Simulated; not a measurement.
Total energies of Cu(IMe)F (C₅H₈CuFN₂) from the program at PBE0-D4/def2-TZVP, gas phase (1 Eh = 27.2114 eV = 2625.5 kJ/mol). The reference geometry is relaxed at PBE-D4/def2-SVP.

| state | geometry | energy (Eh) |
| --- | --- | --- |
| charge 0 singlet | reference | -2044.72994 |
| charge 1 doublet | reference | -2044.43563 |
| charge 1 doublet | relaxed at PBE-D4/def2-SVP | -2044.43693 |
| free Cu atom (doublet) | – | -1640.24417 |
| free C atom (triplet) | – | -37.80537 |
| free N atom (quartet) | – | -54.54382 |
| free H atom (doublet) | – | -0.50104 |
| free F atom (doublet) | – | -99.67617 |

Task: Work out the vertical ionisation energy to the doublet.

Result: E(charge 1 doublet) − E(charge 0 singlet) = -2044.43563 − (-2044.72994) = 0.29431 Eh = 8.01 eV. For comparison, −ε of the highest occupied level is 6.11 eV at this level, 1.90 eV less.

Task: How much does the charge 1 doublet relax, and what is the adiabatic ionisation energy?

Result: Relaxation: -2044.43563 − (-2044.43693) = 0.00130 Eh = 0.04 eV. Adiabatic ionisation energy: 0.29301 Eh = 7.97 eV, without zero-point energy. 

Task: What is the binding energy per atom against free atoms?

Result: Atoms: 1 × (-1640.24417) + 5 × (-37.80537) + 2 × (-54.54382) + 8 × (-0.50104) + 1 × (-99.67617) = -2042.04315 Eh. Binding: -2042.04315 − (-2044.72994) = 2.68679 Eh = 73.11 eV, or 4.30 eV for each of 17 atoms (no zero-point energy, no counterpoise term).

Time and hardware: 3 timed runs behind this (PBE0-D4/def2-TZVP single point; inputs of 17 atoms) took 28 to 96 s of wall time each, on 4 threads of Intel Xeon Platinum 8259CL. Launch command: `dft run in.yaml --threads 4 --pin off --events-out ev --progress --plain --max-ram 4787MiB`. The hosts were shared, so the times are rough. The program was a development build.
